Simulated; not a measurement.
Cost and result up the ladder for Co(tmeda)(acac)2 (C16H30CoN2O4) (53 atoms). Total charge 0; quartet. Geometry: PBE-D4/def2-SVP.

Cartesian coordinates in Å:
```
Co -0.0020 -0.0365 0.1845
N -0.7643 -1.6135 1.5765
C -2.2195 -1.4745 1.7079
C -0.4319 -2.9468 1.0580
C -0.0607 -1.3302 2.8381
C 0.0081 0.1670 3.1302
N 0.7316 0.9007 2.0791
C 2.1849 0.7179 2.1729
C 0.4035 2.3321 2.0932
H -2.6369 -2.2304 2.4174
H -2.6862 -1.6149 0.7147
H -2.4847 -0.4581 2.0501
H -0.7772 -3.7551 1.7479
H 0.6606 -3.0125 0.9057
H -0.9163 -3.0734 0.0713
H 0.9639 -1.7429 2.7467
H -0.5418 -1.8563 3.7004
H 0.4729 0.3295 4.1349
H -1.0162 0.5870 3.1832
H 2.5879 1.1512 3.1210
H 2.6676 1.2191 1.3128
H 2.4476 -0.3535 2.1133
H 0.7347 2.8214 3.0416
H 0.9036 2.8182 1.2343
H -0.6866 2.4536 1.9588
O -0.8416 -0.9644 -1.4185
C -1.6976 -0.4167 -2.1907
C -1.8906 -1.0862 -3.5385
C -2.4599 0.7380 -1.8763
C -2.4219 1.4259 -0.6401
C -3.3351 2.6192 -0.4320
O -1.6767 1.1207 0.3551
H -2.6626 -0.5984 -4.1625
H -0.9240 -1.0815 -4.0839
H -2.1617 -2.1515 -3.3883
H -3.1633 1.1040 -2.6372
H -4.0238 2.7948 -1.2794
H -2.7153 3.5279 -0.2801
H -3.9260 2.4787 0.4965
O 1.6736 -1.1781 -0.0630
C 2.4383 -1.0888 -1.0859
C 3.3544 -2.2743 -1.3234
C 2.4944 0.0125 -1.9730
C 1.7316 1.2021 -1.8455
C 1.9443 2.3277 -2.8404
O 0.8600 1.4222 -0.9394
H 4.0569 -2.1215 -2.1638
H 3.9304 -2.4906 -0.4001
H 2.7373 -3.1738 -1.5313
H 3.2127 -0.0427 -2.8028
H 2.7297 2.1081 -3.5877
H 2.2068 3.2587 -2.2971
H 0.9872 2.5288 -3.3651
```

The program on 2 threads of AMD EPYC 7R13 on a shared host and a share (18 GiB) of an NVIDIA H100 80GB HBM3. Times are rough, and most runs start from the orbitals of an earlier one. PBE0-D4/def2-TZVP serves as the yardstick here, not as an exact answer. Differences are given only for rows in sets of like size (and for xTB, whose basis is part of the method), since another set adds its own error. Binding counts from free atoms at the same level (Co quartet, N quartet, C triplet, H doublet, O triplet; other spins of the atoms weren't run), without zero-point energy or a counterpoise term.

The 6-31G sets use Cartesian d functions. B3LYP takes the VWN-RPA correlation. Correlated methods freeze 27 core orbitals; core or outer-core shells of Co are correlated, in sets that lack core-valence functions. The rows differ in basis, and correlated rows in double-zeta sets carry the largest basis error. Single mean-field runs in def2-SVP, def2-TZVP are fitted with def2-universal-jkfit.

Correlated methods converge slowly with the basis, most of all in double-zeta sets.

```json
{"level": "HF/6-31G", "functions": "287", "wall time": "18 s"}
{"level": "PBE-D4/def2-SVP", "functions": "489", "wall time": "18 s"}
{"level": "HF/def2-TZVP", "functions": "907", "wall time": "23 s"}
{"level": "PBE0-D4/def2-TZVP", "functions": "907", "wall time": "23 s"}
{"level": "r2SCAN-D4/def2-TZVP", "functions": "907", "wall time": "26 s"}
{"level": "B3LYP-D4/6-31G", "functions": "287", "wall time": "27 s"}
{"level": "MP2/def2-SVP", "functions": "489", "wall time": "30 s"}
{"level": "B3LYP-D4/def2-TZVP", "functions": "907", "wall time": "33 s"}
{"level": "PBE0-D4/def2-SVP", "functions": "489", "wall time": "35 s"}
{"level": "r2SCANh-D4/def2-TZVP (with forces)", "functions": "907", "wall time": "65 s"}
```

Task: Estimate what each level gives for the binding energy per atom (eV).

Result: 
```tsv
level	binding energy per atom (eV)	difference from PBE0-D4/def2-TZVP (eV)
HF/6-31G	2.95	–
PBE-D4/def2-SVP	4.54	–
HF/def2-TZVP	3.12	-1.25
PBE0-D4/def2-TZVP	4.37	0.00
r2SCAN-D4/def2-TZVP	4.35	-0.01
B3LYP-D4/6-31G	4.26	–
MP2/def2-SVP	4.24	–
B3LYP-D4/def2-TZVP	4.34	-0.03
PBE0-D4/def2-SVP	4.44	–
r2SCANh-D4/def2-TZVP (with forces)	4.32	-0.04
```
